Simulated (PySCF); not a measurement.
Molecule: `InChI=1S/C4H7FOSe/c5-4-3-7-2-1-6-4/h4H,1-3H2/t4-/m0/s1`.

Bonds (- single, = double, # triple, : aromatic): F1-C2, C2-C3, C3-Se4, Se4-C5, C5-C6, C6-O7, O7-C2. C2 carries H8; C3 carries H9, H10; C5 carries H11, H12; C6 carries H13, H14. Stereochemistry as in F[C@@H]1C[Se]CCO1. H9, H11, H14 are cis to F1 on the ring; H10, H12, H13 are trans to F1 on the ring.

Frames of a GFN2-xTB Langevin trajectory at 200 K; GIAO PBE0/pcSseg-1 shieldings in PySCF, gas phase, non-relativistic; equivalent atoms averaged within each frame.

Referencing at the same level of theory: $^{19}$F (170.95 ppm) vs CFCl3; $^{13}$C (186.93 ppm), $^{1}$H (31.72 ppm) against TMS; Me2Se for $^{77}$Se (1758.31 ppm); $^{17}$O (336.08 ppm) vs H2O. The references are static minima.

Question: How do the shifts (ppm) fluctuate along the trajectory?

Answer: 
```
         time (fs)      F1     C2    C6    C5    C3  Se4     O7    H8   H14   H13
               250  -116.1  117.9  75.0  33.7  32.0  153  101.9  6.02  5.04  4.09
               425  -115.0  117.9  82.9  28.8  32.5  186  114.0  6.54  5.66  4.32
               625  -109.8  117.2  80.5  33.4  30.5  112  103.1  5.67  6.03  5.47
               800  -131.3  110.7  76.4  35.8  36.9  323   92.6  4.96  4.28  3.88
              1000  -110.6  128.6  82.2  32.2  36.3  183  129.0  6.24  4.70  4.43
    mean of frames  -116.6  118.5  79.4  32.8  33.7  191  108.1  5.89  5.14  4.44
standard deviation     8.6    6.4   3.5   2.6   2.8   79   13.9  0.61  0.71  0.62
```

5 frames give an uncertainty of the mean of about the standard deviation over 2.2 at best, since frames this close in time may not be independent; classical motion lacks zero-point vibration, and the reference would need the same averaging.

Timing: 5 timed runs behind this (PBE0/pcSseg-1 NMR shielding; inputs of 14 atoms) took 17 to 20 s of wall time each (median 19 s), on one thread of Intel Xeon 6975P-C. The hosts were shared, so the times are rough.
